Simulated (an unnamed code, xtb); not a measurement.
One start, two levels: [H11Si5]+ (intended: bonds 11 H–Si, 4 Si–Si), torsions set: Si3-Si2-Si4-H11 = 120 deg, Si3-Si2-Si5-H14 = 180 deg.

```xyz
16

Si     0.7043     0.4865     2.1441
Si     0.0117     0.0076    -0.0338
Si    -2.3844    -0.0865     0.1446
Si     0.9582    -2.1404    -0.5776
Si     0.8473     1.8348    -1.3577
H      0.4364     1.6684     2.9785
H      1.5224    -0.2902     3.0870
H     -2.9036     1.1902     0.6250
H     -2.9173    -0.4011    -1.1763
H     -2.7148    -1.1413     1.1018
H      1.6709    -2.0004    -1.8426
H      1.8667    -2.5662     0.4819
H     -0.1273    -3.1093    -0.7121
H      2.3086     1.7759    -1.3848
H      0.3219     1.6822    -2.7105
H      0.3989     3.0896    -0.7670
```
Charge +1, spin multiplicity 1.

With GFN2-xTB (xtb) the first stationary point (minimum) lies 0.36 kcal/mol below the start; the intended bonds are there; point group Cs.

What does B3LYP (VWN5)/def2-TZVP, restricted (unnamed code) give from the same start?

A different structure: the first stationary point (minimum) lies 16.5 kcal/mol below the start; it rearranges (lost Si2–Si3; formed Si1–Si3, Si2–H9); point group Cs.
Distances (Å): Si1–Si2 2.353, Si1–Si3 2.322, Si1–H6 1.472, Si1–H7 1.472, Si2–Si4 2.378, Si2–Si5 2.378, Si2–H9 1.694, Si3–H8 1.474, Si3–H9 1.667, Si3–H10 1.474, Si4–H11 1.477, Si4–H12 1.477, Si4–H13 1.476, Si5–H14 1.477 (the first ones only); angles (°): Si2–Si1–Si3 71.2, Si2–Si1–H6 115.9, Si2–Si1–H7 115.9, Si3–Si1–H6 114.5, Si3–Si1–H7 114.5, H6–Si1–H7 116.8, Si1–Si2–Si4 117.1, Si1–Si2–Si5 117.1, Si1–Si2–H9 89.4, Si4–Si2–Si5 123.5, Si4–Si2–H9 97.7, Si5–Si2–H9 97.7, Si1–Si3–H8 121.0, Si1–Si3–H9 91.2 (the first ones only).  Bonds are judged by distance (1.2 times the sum of covalent radii, 1.32 for bridging hydrogen, 1.5 where pieces are held stiffly; atoms across a flat four-ring of two O, N, S or halogen bridges, and doubly bridged s-block atoms, are not joined).
